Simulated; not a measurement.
Born–Oppenheimer molecular dynamics of BrCl$_{2}$GaH$_{2}$ (6 atoms, charge 0, multiplicity 1). It starts at the highest image of a converged band, a first-order saddle point between two minima.

The calculation used RKS B3LYP/def2-SVP.

```json
{
 "ensemble": "NVE (velocity Verlet)",
 "time step": "0.5 fs",
 "steps asked": "200",
 "starting velocities drawn for": "100 K",
 "seed": "9187"
}
```

Frames 0.5 fs apart, positions in Å, forces in eV/Å.

Velocities at 40 fs (Å/ps):

```
Ga -0.12 -7.99 -0.83
H -1.46 80.94 21.40
Cl -0.72 2.60 1.58
Cl 2.32 0.62 2.97
Br -0.59 3.69 -2.22
H 0.07 65.87 51.75
```

```xyz
6
Properties=species:S:1:pos:R:3:forces:R:3 time_fs=40 energy_less_start_eV=-1.038 T=2106
Ga 0.041 -0.350 -0.009 0.08 -1.88 -0.18
H -0.041 1.314 2.323 -0.03 0.28 -0.15
Cl 1.881 0.261 -0.969 -0.28 0.17 0.37
Cl -1.868 0.097 -0.898 0.12 0.31 0.23
Br 0.046 -2.563 1.035 0.08 1.44 -0.34
H 0.035 0.597 2.547 0.03 -0.32 0.07
6
Properties=species:S:1:pos:R:3:forces:R:3 time_fs=40.5 energy_less_start_eV=-1.048 T=2126
Ga 0.041 -0.354 -0.009 0.10 -1.84 -0.19
H -0.042 1.355 2.333 0.02 -0.15 -0.01
Cl 1.881 0.262 -0.968 -0.29 0.16 0.38
Cl -1.867 0.097 -0.896 0.10 0.31 0.22
Br 0.046 -2.562 1.034 0.08 1.41 -0.33
H 0.035 0.630 2.573 -0.02 0.11 -0.07
6
Properties=species:S:1:pos:R:3:forces:R:3 time_fs=41 energy_less_start_eV=-1.053 T=2136
Ga 0.041 -0.358 -0.010 0.12 -1.80 -0.20
H -0.043 1.395 2.344 0.06 -0.52 0.12
Cl 1.881 0.263 -0.967 -0.30 0.15 0.38
Cl -1.866 0.098 -0.895 0.09 0.31 0.22
Br 0.046 -2.560 1.033 0.08 1.38 -0.31
H 0.035 0.662 2.599 -0.06 0.48 -0.20
6
Properties=species:S:1:pos:R:3:forces:R:3 time_fs=41.5 energy_less_start_eV=-1.055 T=2140
Ga 0.041 -0.362 -0.010 0.14 -1.76 -0.22
H -0.043 1.434 2.355 0.09 -0.81 0.24
Cl 1.880 0.264 -0.967 -0.30 0.15 0.39
Cl -1.865 0.098 -0.893 0.08 0.32 0.21
Br 0.045 -2.558 1.032 0.08 1.35 -0.30
H 0.035 0.696 2.624 -0.08 0.76 -0.31
6
Properties=species:S:1:pos:R:3:forces:R:3 time_fs=42 energy_less_start_eV=-1.058 T=2147
Ga 0.041 -0.366 -0.011 0.16 -1.72 -0.24
H -0.043 1.471 2.366 0.10 -0.97 0.31
Cl 1.880 0.266 -0.966 -0.31 0.14 0.39
Cl -1.863 0.098 -0.892 0.07 0.32 0.20
Br 0.045 -2.556 1.031 0.08 1.31 -0.28
H 0.035 0.732 2.649 -0.10 0.92 -0.39
6
Properties=species:S:1:pos:R:3:forces:R:3 time_fs=42.5 energy_less_start_eV=-1.065 T=2161
Ga 0.041 -0.371 -0.011 0.18 -1.68 -0.26
H -0.044 1.506 2.378 0.11 -1.01 0.35
Cl 1.879 0.267 -0.965 -0.32 0.13 0.39
Cl -1.862 0.099 -0.890 0.05 0.32 0.20
Br 0.045 -2.554 1.030 0.08 1.28 -0.27
H 0.035 0.770 2.672 -0.11 0.96 -0.42
6
Properties=species:S:1:pos:R:3:forces:R:3 time_fs=43 energy_less_start_eV=-1.077 T=2184
Ga 0.041 -0.375 -0.012 0.20 -1.64 -0.28
H -0.043 1.539 2.391 0.10 -0.91 0.33
Cl 1.879 0.269 -0.964 -0.33 0.12 0.40
Cl -1.861 0.099 -0.888 0.04 0.32 0.19
Br 0.044 -2.551 1.028 0.08 1.24 -0.25
H 0.034 0.810 2.695 -0.10 0.86 -0.40
6
Properties=species:S:1:pos:R:3:forces:R:3 time_fs=43.5 energy_less_start_eV=-1.092 T=2213
Ga 0.041 -0.380 -0.012 0.22 -1.59 -0.30
H -0.043 1.569 2.405 0.07 -0.69 0.25
Cl 1.879 0.270 -0.963 -0.34 0.12 0.40
Cl -1.860 0.100 -0.887 0.03 0.32 0.19
Br 0.044 -2.549 1.027 0.09 1.20 -0.23
H 0.033 0.853 2.717 -0.07 0.65 -0.32
6
Properties=species:S:1:pos:R:3:forces:R:3 time_fs=44 energy_less_start_eV=-1.107 T=2241
Ga 0.041 -0.384 -0.013 0.24 -1.55 -0.32
H -0.043 1.598 2.419 0.04 -0.37 0.12
Cl 1.878 0.271 -0.962 -0.34 0.11 0.41
Cl -1.859 0.100 -0.885 0.02 0.32 0.18
Br 0.044 -2.547 1.026 0.09 1.16 -0.21
H 0.032 0.897 2.738 -0.04 0.33 -0.18
6
Properties=species:S:1:pos:R:3:forces:R:3 time_fs=44.5 energy_less_start_eV=-1.118 T=2261
Ga 0.041 -0.388 -0.013 0.25 -1.50 -0.34
H -0.042 1.626 2.434 0.00 0.02 -0.06
Cl 1.877 0.273 -0.961 -0.35 0.10 0.41
Cl -1.857 0.101 -0.884 0.01 0.32 0.18
Br 0.044 -2.545 1.025 0.09 1.12 -0.19
H 0.030 0.941 2.758 0.00 -0.07 0.00
6
Properties=species:S:1:pos:R:3:forces:R:3 time_fs=45 energy_less_start_eV=-1.123 T=2271
Ga 0.041 -0.393 -0.014 0.27 -1.45 -0.37
H -0.041 1.654 2.448 -0.05 0.43 -0.26
Cl 1.877 0.274 -0.960 -0.36 0.10 0.42
Cl -1.856 0.101 -0.882 0.00 0.32 0.17
Br 0.043 -2.543 1.024 0.09 1.08 -0.17
H 0.029 0.986 2.779 0.05 -0.47 0.20
6
Properties=species:S:1:pos:R:3:forces:R:3 time_fs=45.5 energy_less_start_eV=-1.124 T=2274
Ga 0.041 -0.398 -0.014 0.29 -1.40 -0.39
H -0.041 1.683 2.462 -0.08 0.76 -0.44
Cl 1.876 0.275 -0.959 -0.37 0.09 0.42
Cl -1.855 0.102 -0.880 -0.01 0.32 0.17
Br 0.043 -2.541 1.022 0.09 1.03 -0.15
H 0.028 1.029 2.800 0.08 -0.81 0.39
```

Of the whole run (100 fs, mean temperature of the second half 2301 K): The conserved energy stayed within 0.087 meV per atom of its start (net change 0.021 meV per atom), so the integration is sound. The kinetic energy rose, since the run started high on the potential surface and went downhill. It ends in pieces (BrCl2Ga + H2), so much of that is their flight and rotation, not heat. A run of 0.1 ps of so small a system gives no equilibrium averages. The orbitals stay closed-shell, which can raise the energy where a bond breaks towards radicals; this wasn't checked here.

Run time: 14 min on 2 threads of Arm Neoverse V1, with other jobs on the host, peak memory 0.29 GiB.
